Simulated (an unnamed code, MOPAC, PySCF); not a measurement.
adamantane-like cage (HSn)3(methylSn)O6, neutral singlet in the gas phase. In the def2 sets core potentials replace the inner electrons of Sn.

Cartesian coordinates (Å):
```xyz
17

Sn     0.7366     0.7365     0.7357
Sn     0.7272    -1.6664    -1.7186
Sn    -1.7196     0.7275    -1.6652
Sn    -1.6656    -1.7187     0.7295
O      1.7479    -0.4588    -0.5084
O     -0.5077     1.7480    -0.4592
O     -0.4580    -0.5071     1.7485
O     -2.7164    -0.5090    -0.4585
O     -0.4605    -2.7164    -0.5079
O     -0.5103    -0.4611    -2.7158
H      1.7014    -2.6301    -2.7252
H     -2.7265     1.7017    -2.6286
H     -2.6286    -2.7247     1.7049
C      1.9700     1.9697     1.9673
H      1.7530     1.7369     3.0182
H      1.7367     3.0202     1.7496
H      3.0204     1.7520     1.7337
```
Charge 0, multiplicity 1.

All levels are single points at this geometry (B3LYP-D3(BJ)/def2-SVP); Pople sets use spherical d functions. Orbital energies aren't observables, and empty levels follow the basis.

```
level                                  HOMO (eV)  LUMO (eV)  gap (eV)  dipole (D)  vertical IE, Delta-SCF (eV)
-------------------------------------  ---------  ---------  --------  ----------  ---------------------------
B3LYP-D3(BJ)/def2-SVP in unnamed           -7.70      -1.98      5.72        1.48                            –
PBE-D3(BJ)/def2-SVP in unnamed             -6.33      -2.57      3.76        1.50                            –
B3LYP/6-31G* (LANL2DZ on Sn) in PySCF      -7.67      -1.77      5.89        1.46                         9.47
PBE/6-31G* (LANL2DZ on Sn) in PySCF        -6.30      -2.45      3.85        1.54                            –
HF/6-31G* (LANL2DZ on Sn) in PySCF        -11.77       2.00     13.77        1.33                        10.63
AM1 in MOPAC                               -8.88       0.33      9.21        0.14                            –
PM3 in MOPAC                              -11.00      -1.55      9.45        0.98                            –
PM6 in MOPAC                              -10.86      -0.72     10.14        0.10                            –
PM7 in MOPAC                               -9.71       1.73     11.44        0.09                            –
```

The unnamed code is a program for electronic structure.
